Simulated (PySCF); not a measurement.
An equivalent PySCF input for Ra (radium, neutral), [Rn] 7s2, closed-shell 1S, with scalar relativity by spin-free X2C-1e:

```python
from pyscf import gto, scf, dft, mp, cc
import basis_set_exchange as bse
mol = gto.M(atom="Ra 0 0 0", charge=0, spin=0, symmetry="D2h",
            basis=gto.basis.parse(bse.get_basis("ANO-RCC-VTZP", elements=["Ra"], fmt="nwchem")),
            nucmod="G")
mf = dft.UKS(mol, xc="LDA,VWN").sfx2c1e()
mf.irrep_nelec = {'Ag': (13, 13), 'B1g': (3, 3), 'B2g': (3, 3), 'B3g': (3, 3), 'Au': (1, 1), 'B1u': (7, 7), 'B2u': (7, 7), 'B3u': (7, 7)}
mf.kernel()
```

It reaches the same state as the run whose output follows, with an energy that differs only through the grid. The run itself started from symmetry-adapted Hartree-Fock orbitals and held the occupation by maximum overlap, on a logarithmic radial grid, so the iterations belong to that start.

```
SCF conv_tol = 1e-09
number electrons alpha = 44  beta = 44
XC functionals = LDA,VWN
    P. A. M. Dirac.,  Math. Proc. Cambridge Philos. Soc. 26, 376 (1930)
    F. Bloch.,  Z. Phys. 57, 545 (1929)
    S. H. Vosko, L. Wilk, and M. Nusair.,  Can. J. Phys. 58, 1200 (1980)
cycle= 1 E= -24965.9995023763  delta_E= -0.0108  |g|= 0.0442  |ddm|= 0.255
cycle= 2 E= -24966.0000042376  delta_E= -0.000502  |g|= 0.0401  |ddm|= 0.0932
cycle= 3 E= -24966.0006470235  delta_E= -0.000643  |g|= 0.00188  |ddm|= 0.0323
cycle= 4 E= -24966.0006500473  delta_E= -3.02e-06  |g|= 6.3e-05  |ddm|= 0.00352
cycle= 5 E= -24966.0006500511  delta_E= -3.81e-09  |g|= 5.37e-07  |ddm|= 0.000129
cycle= 6 E= -24966.0006500511  delta_E= 7.28e-12  |g|= 1.87e-08  |ddm|= 1.03e-06
converged SCF energy = -24966.0006500511  <S^2> = 0  2S+1 = 1
```

Spin-orbit coupling, which splits the p, d and f shells strongly at this Z, is absent.
